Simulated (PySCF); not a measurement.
Here is a job for PySCF.
```python
from pyscf import gto, scf, mp

mol = gto.M(
    atom='''
C    -1.986062    0.387775   -0.023194
C    -0.634091    0.437692    0.549851
C     0.482605   -0.158377   -0.108251
C     1.813710   -0.026073    0.603584
O     0.379543   -0.744348   -1.185477
H    -1.965938   -0.149025   -0.968987
H    -2.376176    1.396902   -0.180061
H    -2.678988   -0.103456    0.665049
H    -0.483966    0.939252    1.494083
H     1.757442   -0.488773    1.586874
H     2.591333   -0.511304    0.020763
H     2.062978    1.025085    0.734160
''',
    basis='6-31g',
    charge=0,
    spin=3,
    verbose=5,
)

mf = scf.UHF(mol)
mf.kernel()

pt = mp.MP2(mf)
pt.kernel()
print('E(MP2) = %.10f' % pt.e_tot)
mf.analyze()
```

Problem. What does this run give for the SCF-reference dipole moment, number of basis functions, SCF-reference HOMO energy, nuclear repulsion energy, MP2 correlation energy?

Solution. 
```
Property                           Value
---------------------------  -----------
SCF-reference dipole moment       1.60 D
number of basis functions             59
SCF-reference HOMO energy       -5.54 eV
nuclear repulsion energy     167.8946 Eh
MP2 correlation energy        -0.4064 Eh
```

These values belong to a quartet (`spin=3`), an excited state of this radical, whose ground state is a doublet. The SCF solution isn't shown to be the lowest quartet either.
